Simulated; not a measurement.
Problem. Coherent X-ray form factor from a spherical all-electron density. Method: Dirac Kohn-Sham, PBE, spin-unpolarised, spherical densities, finite nucleus; Fermi nuclear charge, rms radius of each element as measured or else 0.836 A^(1/3) + 0.57 fm; computed with a radial shooting solver on a logarithmic mesh with Libxc functionals.

sin(theta)/lambda (1/angstrom),f0 (electrons)
0.05,83.106
0.1,80.635
0.15,77.101
0.2,73.083
0.25,69.022
0.3,65.159
0.4,58.268
0.5,52.367
0.6,47.267
0.8,39.090
1,32.895
1.25,26.822
1.5,22.135
2,16.396

The species is in the configuration that NIST lists as its ground one. Which atom or ion scatters so?

Solution. The francium ion Fr3+, [Hg] 6p4. Extrapolating in s^2 from the first two rows gives f0(0) = 83.9, near the electron count 84; among species with that count, the fall with angle is slower the higher Z, and the table is that of Z = 87; from so few rows the species is fixed only to a neighbour or two.

The calculation behind this took 0.18 s (wall time) on one thread (processor not recorded).
